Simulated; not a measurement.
Values are calculated unless marked as measured or tabulated.
All-electron atom: the dysprosium ion Dy+ in [Kr] 4d10 4f10 5s2 5p5 6s1 5f1 (not the ground configuration). Code: a radial shooting solver on a logarithmic mesh with Libxc functionals. Model: scalar-relativistic Kohn-Sham, SCAN, spin-polarised, spherical densities, finite nucleus; open shells are filled with parallel spins first (spin-orbit coupling, left out, can overturn this in heavy ions); meta-GGA in the generalised Kohn-Sham scheme; Fermi nuclear charge, rms radius 5.2218 fm.

X-ray form factor f0, the Fourier transform of the density (f0(0) = 65):

| sin(theta)/lambda (1/angstrom) | f0 (electrons) |
|---|---|
| 0.05 | 63.399 |
| 0.1 | 60.965 |
| 0.15 | 58.055 |
| 0.2 | 54.799 |
| 0.25 | 51.461 |
| 0.3 | 48.193 |
| 0.4 | 42.212 |
| 0.5 | 37.164 |
| 0.6 | 32.945 |
| 0.8 | 26.351 |
| 1 | 21.715 |
| 1.25 | 18.005 |
| 1.5 | 15.640 |
| 2 | 12.094 |

Timing: the calculation behind this took 0.33 s (wall time) on one thread (processor not recorded).
